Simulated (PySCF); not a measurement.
Cartesian coordinates in Å; atom numbers follow the order of the lines, from 1:
```xyz
13

In    0.813    0.715   -1.787
Se    0.465    0.657    0.918
C     0.781   -1.247    1.119
C    -1.471    0.635    0.752
H     0.285   -1.777    0.294
H     0.408   -1.573    2.098
H     1.867   -1.392    1.060
H    -1.756   -0.143    0.031
H    -1.918    0.461    1.739
H    -1.757    1.622    0.364
Cl    3.124    0.532   -2.127
Cl   -0.366    2.706   -2.204
Cl   -0.444   -1.245   -2.235
```

Geometry: PBE0-D3(BJ)/def2-SVP; GIAO shifts from PySCF 2.14, gas phase, scalar relativity only through the core potential, averaged over equivalent atoms.

At wB97X-D/pcSseg-1 (def2-TZVP on In) (227 basis functions, 87 s wall time on 1 thread of an Arm Neoverse V1, shared host):
```
             atoms  δ (ppm)
               Se2    -34.4
             C3/C4     17.1
H5/H6/H7/H8/H9/H10     2.34
    Cl11/Cl12/Cl13    -40.0
```

δ = σ(ref) − σ, references computed at the same level: ⁷⁷Se (σref 1763.06) vs Me2Se; ¹³C (σref 184.54), ¹H (σref 31.38) against TMS; ³⁵Cl (σref 939.37) against HCl.

Question: Predict the values at PBE0/pcSseg-1 (def2-TZVP on In) on the same geometry.

Answer: 
```csv
atoms,δ at PBE0/pcSseg-1 (def2-TZVP on In),change
Se2,-24.7,+9.7
C3/C4,18.0,+0.9
H5/H6/H7/H8/H9/H10,2.38,+0.04
Cl11/Cl12/Cl13,-17.9,+22.1
```

Scale: ⁷⁷Se (σref 1769.71) vs Me2Se; ¹³C (σref 184.41), ¹H (σref 31.27) vs TMS; HCl for ³⁵Cl (σref 943.27) (reference shieldings calculated alike).

The largest change is at Cl11/Cl12/Cl13 (chlorine bonded to In). Cost: 227 basis functions, 77 s wall time on 1 thread of an Arm Neoverse V1, shared host.

In is described by an effective core potential, so it has no shielding of its own here; spin–orbit effects on the atoms bonded to it, which can be large, are absent, and the values of these neighbours are rough. Relativistic effects, spin–orbit coupling among them, are left out; they matter for Se and for the light atoms bonded to it. The averaged Cl atoms aren't alike in the static structure (σ from 971 to 996 ppm); the average presumes fast exchange among these sites.
